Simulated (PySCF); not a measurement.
# Two-component Hartree-Fock for Db⁹³⁺ (dubnium, charge +93)

Start: [Ne] 3s2. Calculated with PySCF 2.14 in an uncontracted even-tempered set (17 s from 44 bohr⁻², ratio 2.4; 15 p from 58 bohr⁻², ratio 2.4; 4 d from 180 bohr⁻², ratio 2.6; 4 f from 280 bohr⁻², ratio 2.6): generalised Hartree-Fock with the X2C-1e Hamiltonian and a Gaussian nucleus; one run each with spin-orbit coupling (SO) switched off, then screened by Boettger's factors.

| spinor shell | electrons | ε, spin-free (eV) | ε, screened SO (eV) | weight of nominal j (screened SO) | rms radius, screened SO (bohr) |
| --- | --- | --- | --- | --- | --- |
| 1s1/2 | 2 | -172265.1 | -172122.5 | 1.000 | 0.0122 |
| 2s1/2 | 2 | -41944.2 | -41907.6 | 1.000 | 0.0493 |
| 2p1/2 | 2 | -35105.0 | -41015.3 | 1.000 | 0.0407 |
| 3s1/2 | 2 | -16909.5 | -16902.7 | 1.000 | 0.121 |

Where does 2p3/2 lie, and what is the 2p spin-orbit splitting (screened SO)?

At -33275.5 eV, 7739.8 eV above 2p1/2.

```
   quantity     spin-free   screened SO
E (hartree)  -26051.15988  -26221.55032
        M_J             0             0
       ⟨J²⟩         0.000         0.000
       ⟨L²⟩         0.000         0.191
       ⟨S²⟩         0.000         0.191
```

Breit and QED terms are absent; they matter most for the inner s and p1/2 levels.

Densities and radii are taken from the X2C orbitals without a picture-change correction, which distorts them close to the nucleus.

Without spin-orbit coupling the j labels of p, d and f shells carry no meaning; the spin-free column gives the mean over the occupied spinors of each nl shell.
